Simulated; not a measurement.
Results of a calculation; reference values are marked as such.
Q: Cf2+, 96 electrons, occupied as [Rn] 5f10 (the NIST ground configuration). Level of theory: Dirac Kohn-Sham, PBE, spin-unpolarised, spherical densities, point nucleus; open shells fill j = l - 1/2 first (a radial shooting solver on a logarithmic mesh with Libxc functionals).

Spin-orbit splittings of the eigenvalues, e(l+1/2) - e(l-1/2), with zeta = 2 splitting/(2l+1) and mean radii in bohr:

shell  occ.  splitting (eV)  zeta (eV)  <r> j=l-1/2  <r> j=l+1/2
2p        6            5273       3516      0.04099      0.05209
3p        6            1235      823.6       0.1249       0.1448
3d       10           240.6      96.23       0.1244       0.1301
4p        6           332.2      221.5       0.2858       0.3240
4d       10           59.52      23.81       0.3183       0.3293
4f       14               ?          ?       0.3132       0.3185
5p        6           84.34      56.22       0.6090       0.6898
5d       10           12.50      5.000       0.7585       0.7865
5f       10           1.618     0.4623        1.167        1.211
6p        6           12.98      8.651        1.458        1.724

Estimate the 4f splitting.

A: 16.31 eV (zeta = 4.660 eV).

The run behind this took 0.31 s of wall time on one thread of Intel Xeon Platinum 8259CL. The host was shared, so the time is rough.
